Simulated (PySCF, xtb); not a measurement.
GeFCl2Br, SMILES [F][Ge]([Cl])([Cl])[Br].

Harmonic wavenumbers (cm⁻¹) from xtb with GFN2-xTB at its own minimum, in rising order: 94, 100, 122, 149, 157, 260, 353, 380, 429.

Q: What does PBE-D3(BJ)/def2-SVP in PySCF give at its own minimum? (Estimate from the structure and the level; the computed values follow.)

A: 105, 116, 150, 187, 199, 306, 420, 452, 709. Paired by order, the mean absolute difference is 67 cm⁻¹ and the zero-point energies are 2.9 and 3.8 kcal/mol.
